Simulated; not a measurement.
All-electron atom: Kr X in [Ar] 3d9. Method: non-relativistic Kohn-Sham, PBE, spin-polarised, spherical densities, point nucleus; open shells are filled with parallel spins first; computed with a radial shooting solver on a logarithmic mesh with Libxc functionals.

Unscreened Slater integrals over Kohn-Sham orbitals (eV). They are taken over the spin-up orbitals.

integral    value
F0(3d,3d)  47.402
F2(3d,3d)  23.171
F4(3d,3d)  14.681
F0(3d,3p)  46.416
F2(3d,3p)  22.467
G1(3d,3p)  26.636
G3(3d,3p)  16.774
F0(3d,3s)  46.349
G2(3d,3s)  20.108
F0(3p,3p)  46.023
F2(3p,3p)  23.213
F0(3p,3s)  45.950
G1(3p,3s)  30.354
F0(3s,3s)  45.942

Derived for the open shells (J is the average intra-shell exchange parameter used in DFT+U). 3d: Racah B = F2/49 - 5 F4/441 = 0.3064 eV, C = 35 F4/441 = 1.165 eV, C/B = 3.80, F4/F2 = 0.634, J = (F2 + F4)/14 = 2.704 eV.

Timing: the calculation behind this took 0.15 s of wall time on one thread (processor not recorded).
